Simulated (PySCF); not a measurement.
# Broadened absorption spectrum of 2,3,4-trimethyl-2-pentene

2,3,4-trimethyl-2-pentene, C8H16.
Structure used (PBE0-D3(BJ)/def2-SVP), in Å, numbered top down from 1:
```
atom  x, y, z in Å
C1     2.434   -1.131   -0.126
C2     1.323   -0.127    0.017
C3     1.844    1.236    0.381
C4     0.016   -0.426   -0.159
C5    -0.459   -1.796   -0.564
C6    -1.097    0.593    0.026
C7    -1.620    1.095   -1.321
C8    -2.236    0.058    0.895
H9     3.140   -0.823   -0.917
H10    3.022   -1.182    0.806
H11    2.093   -2.147   -0.355
H12    1.077    2.018    0.424
H13    2.602    1.558   -0.354
H14    2.357    1.211    1.358
H15   -1.312   -1.727   -1.258
H16   -0.812   -2.378    0.305
H17    0.314   -2.391   -1.065
H18   -0.684    1.463    0.557
H19   -2.424    1.836   -1.182
H20   -0.817    1.567   -1.907
H21   -2.035    0.272   -1.926
H22   -2.963    0.857    1.110
H23   -1.860   -0.325    1.856
H24   -2.785   -0.757    0.399
```

The calculation used TDDFT CAM-B3LYP/def2-SVPD, vertical, gas phase, core orbitals frozen in the response (PySCF 2.14.0, density-fitted response routines).

Each state is given a Gaussian of 0.4 eV full width at half maximum, with ε(max) = 2.175×10⁸ f / Δν̃ (Δν̃ the width in cm⁻¹). The width is an assumption, not a result. The curve ends short of the highest state used, and states not computed would add to its high-energy end.

```csv
λ (nm),ε (L mol⁻¹ cm⁻¹)
157.9,693
159.7,635
161.6,862
163.5,1231
165.4,1542
167.2,1723
169.1,1944
171.0,2568
172.9,4285
174.8,8111
176.6,14403
178.5,23312
180.4,32021
182.3,37022
184.2,36142
186.0,30421
187.9,21835
189.8,13556
191.7,7346
193.5,3663
195.4,1581
197.3,636
199.2,264
201.1,133
202.9,89
204.8,67
206.7,51
208.6,36
210.5,23
212.3,14
214.2,8
216.1,4
218.0,2
219.9,1
221.7,0
223.6,0
```

Problem. Where are the band maxima, and which computed states make them?

Solution. 183 nm (6.78 eV), ε about 37000, made up of S2 (99%) (ε in L mol⁻¹ cm⁻¹; maxima over ε = 5, shares over 10%). At its high-energy end, 7.85 eV, the curve is still rising (ε about 690, from S6, S7 and S9). The states used: S1 6.14 eV (f 0.0011); S2 6.77 eV (f 0.548); S3 6.96 eV (f 0.0094); S4 7.15 eV (f 0.019); S5 7.41 eV (f 0.0087); S6 7.52 eV (f 0.013); S7 7.97 eV (f 0.0043); S8 8.02 eV (f 0.0010); S9 8.15 eV (f 0.019); S10 8.45 eV (f 0.0026).

Problem. On this curve, what absorbance would a 10⁻⁴ mol/L sample give at 193 nm over a 1 cm path?

Solution. 193 nm is 6.424 eV, where ε is about 4500 L mol⁻¹ cm⁻¹, so A = ε c l ≈ 0.45 (Beer–Lambert, with the gas-phase spectrum and the assumed width).

Problem. What would ε be at 6.78 eV, the highest of these maxima, with half the width (0.2 eV)?

Solution. About 73800 L mol⁻¹ cm⁻¹ against 37400, a factor of about 1.97; a lone state at its own centre would give exactly 2.

The vertical ionisation energy is 8.20 eV (ΔSCF), so S10 and higher lie in the continuum; a finite Gaussian basis only mimics such states.

Hardware: x86-64 server, one thread, no GPU, on a shared host. Cost: 2.9 min of wall time.

One conformer stands for the species.
